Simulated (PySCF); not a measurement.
PySCF input:

```python
from pyscf import gto, scf, mp, cc as ccmod

mol = gto.M(
    atom='''
    Al    0.03958841    0.04681666    1.24054005
    Al   -0.03958841   -0.04681666   -1.24054005
    H     1.32878707   -0.34647556    2.14043714
    H    -1.19064031    0.50984583    2.18852106
    H     1.19064031   -0.50984583   -2.18852106
    H    -1.32878707    0.34647556   -2.14043714
    ''',
    basis='cc-pvdz',
    charge=-1,
    spin=1,
    verbose=4,
)

mf = scf.UHF(mol)
mf.conv_tol = 1e-10
mf.max_cycle = 100
mf.kernel()
mo, _, stable, _ = mf.stability(return_status=True)
if not stable:
    mf.kernel(mf.make_rdm1(mo, mf.mo_occ))
mp2 = mp.MP2(mf, frozen=10).run()
cc = ccmod.CCSD(mf, frozen=10)
cc.max_cycle = 100
cc.kernel()
et = cc.ccsd_t()
print(f'E(CCSD(T)) = {cc.e_tot + et:.9f}')
```

Problem. Predict the final energy.

Solution. -486.33645 Eh (CCSD(T)/cc-pVDZ).
